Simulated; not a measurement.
Input (RI-MP2/cc-pV(T+d)Z):
A basis named .json is the Basis Set Exchange file of that set.

Input:
```yaml
crystal:
  periodic: [false, false, false]
  atoms:
    - {symbol: C, position_ang: [-1.16288243, -0.16046339, -0.48978034]}
    - {symbol: C, position_ang: [0.27859612, -0.13997124, -0.19633889]}
    - {symbol: Cl, position_ang: [0.91530387, 1.56612668, -0.20792703]}
    - {symbol: Cl, position_ang: [1.11900840, -1.07001425, -1.47020717]}
    - {symbol: Cl, position_ang: [0.64798269, -0.85273675, 1.40864495]}
    - {symbol: Cl, position_ang: [-2.28122760, 0.48689446, 0.59856049]}
    - {symbol: H, position_ang: [-1.51242710, -0.41198434, -1.47749531]}
basis:
  gaussian:
    orbitals: cc-pV_T+d_Z.json
    fitting: {mean_field: def2-universal-jkfit, correlation: cc-pVTZ-RIFIT.json}
magnetization: {spin_polarized: true, initial_magnetization: 1}
correlation: {method: mp2, electrons: outside_noble_gas}
```

Output:

```
Functional definition: HF
integrals: 0.34 GiB planned
680 factors; integrals over basis functions are off by at most 1.4e0 eV
680 factors; integrals over basis functions are off by at most 7.9e-1 eV
mean field: 1.30 GiB planned
mean field evaluation 1: about -52088.8440 eV, gradient 2.2e1 eV
mean field evaluation 2: about -52090.6556 eV, gradient 1.8e1 eV
mean field evaluation 4: about -52092.1186 eV, gradient 1.2e0 eV
mean field evaluation 8: about -52092.1490 eV, gradient 2.1e-6 eV
mean field -52092.14904153 eV, -1914.3511679495 hartree, gradient 2.1e-6 eV, S^2 0.770315; 0 other end points of the search recorded, 0 dependent functions left out
22 core orbitals not correlated
reference -52092.14904153 eV, -1914.3511679495 hartree; 19, 18 occupied and 189, 190 virtual orbitals, 680 factors
second order -28.94860849 eV of doubles, -0.00000000 eV of singles
Total energy: -52121.09765002 eV, -1915.4150096895 hartree
```

It need not be the lowest isomer of its formula.
